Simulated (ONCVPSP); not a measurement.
## Th: excitation energies, all-electron against ONCV

| Property | Result |
| --- | --- |
| Element | thorium (Th) |
| Generator | ONCVPSP 4.0.1 |
| Type | optimised norm-conserving Vanderbilt (ONCV) |
| Functional | PBE |
| Relativity | scalar-relativistic |
| Frozen core | [Xe] 4f14 5d10 |
| Valence charge | 12 |
| Reference configuration | 6s2 6p6 6d2.5 7s1.5 |
| Partial waves | 6s+7s: rc 2.55 bohr, ncon 4, nbas 9, qcut 6.1 1/bohr, 2 projectors; 6p: rc 2.95 bohr, ncon 4, nbas 7, qcut 4.5 1/bohr, 2 projectors, debl 0.9 Ha; 6d: rc 2.75 bohr, ncon 3, nbas 7, qcut 3.8 1/bohr, 2 projectors, debl 0.4 Ha; f scattering state at 0.1 Ha: rc 3.05 bohr, ncon 4, nbas 8, qcut 3.8 1/bohr, 2 projectors, debl 0.6 Ha |
| Local potential | polynomial inside 2.45 bohr (lpopt 2, dvloc0 0 Ha) |
| Core correction | Teter function, fcfact 2.25, rcfact 1.75 |

In the f channel the program set the typed energies aside and used -0.121, 0.479 Ha.

Energies are relative to the spin-unpolarised reference configuration 6s2 6p6 6d2.5 7s1.5; without spin polarisation the order of configurations can differ from experiment.

```
valence configuration  charge  ΔE all-electron (eV)  error AE − PS (meV)
      6s2 6p6 6d2 7s2       0                -0.686                 -0.9
      6s2 6p6 6d2 7s1      +1                 6.200                 -2.5
      6s2 6p6 6d2 7s0      +2                18.383                  -29
  6s2 6p6 6d2 7s0 7p2       0                 6.000                  -11
```

The ONCVPSP run behind this took 5.4 s of wall time on one thread (processor not recorded).
